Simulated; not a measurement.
Results at the PBE0-D4/def2-TZVP geometry: HOMO–LUMO gap (PBE0/def2-TZVPP) 6.52 eV; HOMO energy (B3LYP/def2-TZVPP) -7.95 eV; LUMO energy (PBE0/def2-TZVPP) -1.70 eV.

Which molecule gave them?
A. `C[N](C)[In]([NH2])[OH]`
B. `[CH3][InH][O][SiH3]`
C. `[CH3][In]([Cl])[Br]`
D. `C[O][In]([CH3])[CH](C)C`

C. The others give `[CH3][InH][O][SiH3]`: 6.31, -7.52, -1.43; `C[O][In]([CH3])[CH](C)C`: 6.01, -6.60, -0.80; `C[N](C)[In]([NH2])[OH]`: 5.00, -5.83, -1.02.

B3LYP here is the variant with VWN-RPA as its local correlation; programs differ in this.

Wall times of runs on species here: PBE0-D4/def2-TZVP vibrational analysis (3 runs), 71 s to 3.6 min each. They ran on 2 to 4 threads of AMD EPYC 7R13 (where recorded), plus one NVIDIA H100 GPU for 2 of the runs. Some shared hosts and GPUs; development build.
